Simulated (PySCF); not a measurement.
C5H6O2: calculation and literature

Geometry (Å), atoms numbered from 1 in this order:
```xyz
13

O    -2.408    0.057   -0.871
C    -1.695   -0.338    0.280
C    -0.222   -0.115    0.152
C     0.835   -0.975    0.107
C     1.994   -0.173   -0.038
C     1.555    1.112   -0.078
O     0.217    1.161    0.037
H    -2.192    0.978   -1.061
H    -2.072    0.203    1.163
H    -1.891   -1.404    0.408
H     0.795   -2.042    0.172
H     3.007   -0.512   -0.105
H     2.071    2.046   -0.183
```

- GFN2-xTB geometry
- NMR shieldings at PBE0/pcSseg-1/GIAO
- code: PySCF 2.14.0 with density-fitted response routines
- a single conformation, one averaged value for each set of equivalent atoms, non-relativistic Hamiltonian, isolated molecule

Reference values: estimated from measurements, as parent shift plus tabulated substituent increment (solution, not stated per compound (mostly CDCl3 or CCl4); Pretsch, Buehlmann, Badertscher, Structure Determination of Organic Compounds, 4th ed. (2009)).
| atoms | quantity | reference | computed | computed, scaled |
| --- | --- | --- | --- | --- |
| H13 | δ ¹H | 7.37 | 7.51 | 7.18 |
| H12 | δ ¹H | 6.31 | 6.62 | 6.34 |
| H11 | δ ¹H | 6.26 | 6.53 | 6.25 |

Computed shifts are σ(ref) − σ with the named reference compound (TMS for H and C) calculated as an isolated molecule at the same level. The measured values may be among those fitted. Scaled to experiment by linear calibration (H and C: mostly CDCl3 data, vs TMS): ¹H (scatter 0.17 ppm rms, 0.18 ppm with the 4 outliers that the fit left out). A few per cent of atoms miss by over 2 rms, more outside the fitted compound classes. H not on carbon is unscaled (vs computed TMS).

Task: How far are the unscaled ¹H shifts from the references?

Result: Mean signed difference +0.24 ppm, mean absolute 0.24 ppm over 3 comparisons; the largest is +0.31 ppm at H12 (hydrogen on an aromatic CH).

The PBE0/pcSseg-1 NMR shielding run behind this (13 atoms in its input) took 14 s on one thread (processor not recorded).
